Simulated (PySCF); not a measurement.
BCl2(NCO), CBCl2NO.
Geometry (PBE0-D3(BJ)/def2-SVP, Å), atoms numbered from 1 in this order:
```xyz
6
CBCl2NO angstrom
B      0.491    0.870   -0.007
Cl     2.242    0.862    0.040
Cl    -0.363    2.398   -0.041
N     -0.219   -0.337   -0.018
C     -0.794   -1.387    0.004
O     -1.357   -2.405    0.022
```

The calculation used TDDFT wB97X-D/def2-SVPD, vertical, gas phase, core orbitals frozen in the response (PySCF 2.14.0, density-fitted response routines).

Kohn–Sham orbitals with the atoms that hold most of them (Löwdin shares over 4%, at most four atoms; ? is withheld):

```tsv
orbital	ε (eV)	atoms
LUMO+2	2.07	C5 26%, O6 20%, N4 19%, Cl2 15%
LUMO+1	1.30	B1 55%, C5 15%, Cl3 11%, Cl2 11%
LUMO	-0.30	?
HOMO	?	Cl2 29%, Cl3 28%, N4 22%, O6 14%
HOMO-1	-11.56	?
HOMO-2	-11.72	Cl3 26%, Cl2 25%, N4 19%, O6 15%
HOMO-3	-11.74	Cl3 45%, Cl2 45%, B1 10%
```

Q: Which atoms hold the LUMO, and with what shares?

A: B1 (bonded to 2 Cl and N) 34%; N4 (bonded to B and C) 15%; Cl3 (bonded to B) 14%; Cl2 (bonded to B) 14%. By element: boron 34%, chlorine 27%, nitrogen 15%.

Q: Give the leading atoms of the HOMO-1.

A: N4 (bonded to B and C) 33%; O6 (bonded to C) 23%; Cl2 (bonded to B) 14%; Cl3 (bonded to B) 14%. By element: nitrogen 33%, chlorine 28%, oxygen 23%.

Q: What is the HOMO energy, and the HOMO–LUMO gap?

A: ε(HOMO) = -10.96 eV; the gap is 10.65 eV (0.3916 hartree).

Q: The HOMO–LUMO gap is 10.65 eV. Where does the response calculation put the lowest singlet, and from which orbitals?

A: S1 is at 5.57 eV (f = 0.0000), 5.09 eV below the gap, made of HOMO→LUMO (91%). 

Q: Give energy, strength and leading configuration of S1, S3 and S7, and follow the Löwdin shares of the leading atoms from the occupied to the empty orbital.

A: 
- S1 (5.57 eV, f 0.0000), HOMO→LUMO (91%): Cl2 29% → 14%, Cl3 28% → 14%, B1 at most 8% → 34%, N4 22% → 15%
- S3 (6.70 eV, f 0.178), HOMO-1→LUMO (83%): N4 33% → 15%, O6 23% → at most 14%, B1 at most 14% → 34%
- S7 (8.14 eV, f 0.0013), HOMO→LUMO+1 (82%): Cl2 29% → 11%, Cl3 28% → 11%, B1 at most 8% → 55%, C5 at most 8% → 15%

Time: 11 s wall. Hardware: x86-64 server, one thread, shared host.
